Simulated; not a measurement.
Reaction (substitution at a C–Al bond): `N=[C]([AlH2])[SiH3]` + NH₃ → `N=C(N)[SiH3]` + `[AlH3]`

Isolated molecules relaxed with PBE0-D4/def2-TZVP; ΔE leaves out vibrations. CCSD(T)/CBS adds triple-zeta CCSD(T) − MP2 to the extrapolated MP2 energy (def2 sets, frozen cores). This one scheme is used for every species. Functionals use def2-TZVPP. B3LYP here is the variant with VWN-RPA as its local correlation; programs differ in this. One conformer a species, not always the lowest.

(1) Is it downhill or uphill in electronic energy at CCSD(T)/CBS, and by how much? (An estimate is asked.)

(2) What do these levels give: r2SCAN-D4, PBE0-D4, B3LYP-D4, BHLYP-D4, CCSD(T)/def2-SVP, SCS-MP2/def2-TZVPP? (Best estimate.)

Largest T1 diagnostic among the species: 0.014.

## Answers

(1) The calculation gave: Uphill: ΔE = +5.3 kJ/mol.

(2) The calculation gave: r2SCAN-D4 -11.7, PBE0-D4 -9.9, B3LYP-D4 -7.6, BHLYP-D4 -7.9, CCSD(T)/def2-SVP -15.2, SCS-MP2/def2-TZVPP -0.1 kJ/mol.

At CCSD(T), def2-SVP lies −20.5 kJ/mol from the extrapolated value and def2-TZVPP −2.0 kJ/mol. In def2-TZVPP, CCSD(T) changes the Hartree–Fock value by +16.6 kJ/mol (the triples alone add +1.5 kJ/mol) and MP2 changes it by +13.3 kJ/mol. Leaving LDA and LC-ωPBE aside and taking each functional with its dispersion term where it has one, the values, not all of them listed here, spread over 10.6 kJ/mol, from B97M-V to ωB97M-V. LDA lies −15.8 kJ/mol from PBE without D4.

Wall times of runs on species here (4 to 10 atoms): CCSD(T)/def2-SVP single point (4 runs), 0.15 to 6 s each; LC-wPBE/def2-TZVPP single point (3 runs), 0.75 to 5.5 s each; wB97M-V/def2-TZVPP single point (4 runs), 1.4 to 23 s each; PBE0-D4/def2-TZVP vibrational analysis (4 runs), 6 s to 4.4 min each. They ran on 2 threads of various AMD EPYC and Arm Neoverse processors (where recorded). Some hosts were shared, and the program was a development build.
